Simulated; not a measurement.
`BNC(=C)C` and `C=C(C)F` differ in one atom or group.

PBE0-D4/def2-TZVP geometries, multiplicity 1. Each molecule was computed in one conformer, which needn't be the lowest.

```json
{"property": "HOMO energy (PBE/def2-TZVPP) / eV", "`BNC(=C)C`": "-5.71"}
{"property": "HOMO energy (PBE0/def2-TZVPP) / eV", "`BNC(=C)C`": "-6.72"}
{"property": "HOMO–LUMO gap (PBE/def2-TZVPP) / eV", "`BNC(=C)C`": "4.19"}
{"property": "HOMO–LUMO gap (PBE0/def2-TZVPP) / eV", "`BNC(=C)C`": "6.13"}
{"property": "LUMO energy (B3LYP/def2-TZVPP) / eV", "`BNC(=C)C`": "-0.80"}
{"property": "HOMO energy (B3LYP/def2-TZVPP) / eV", "`BNC(=C)C`": "-6.51"}
```

Problem. What does the change do to each property? (Best estimate.)

Solution. The calculation gave: 
| property | `C=C(C)F` | shift |
| --- | --- | --- |
| HOMO energy (PBE/def2-TZVPP) / eV | -6.10 | -0.39 |
| HOMO energy (PBE0/def2-TZVPP) / eV | -7.33 | -0.61 |
| HOMO–LUMO gap (PBE/def2-TZVPP) / eV | 5.58 | 1.39 |
| HOMO–LUMO gap (PBE0/def2-TZVPP) / eV | 7.84 | 1.71 |
| LUMO energy (B3LYP/def2-TZVPP) / eV | 0.23 | 1.03 |
| HOMO energy (B3LYP/def2-TZVPP) / eV | -7.12 | -0.61 |

With PBE0 the HOMO falls by 0.61 eV and the LUMO rises by 1.10 eV, so the gap widens by about 1.71 eV. PBE moves the HOMO by -0.39 eV and ωB97M-V by -0.72 eV.

B3LYP here is the variant with VWN-RPA as its local correlation; programs differ in this.

Positive LUMOs are unbound, so they and the gaps depend on the basis.

Wall times of runs on species here (9 to 13 atoms): PBE0-D4/def2-TZVPP single point (2 runs), 1.4 to 2.2 s each; B97M-V/def2-TZVPP single point, 4.1 s; wB97M-V/def2-TZVPP single point (2 runs), 5.5 to 9.5 s each; PBE0-D4/def2-TZVP relaxation (2 runs), 11 to 17 s each; PBE0-D4/def2-TZVP vibrational analysis, 53 s. They ran on 4 threads of Arm Neoverse V1 or Arm Neoverse V2. The hosts were shared, and the program was a development build.
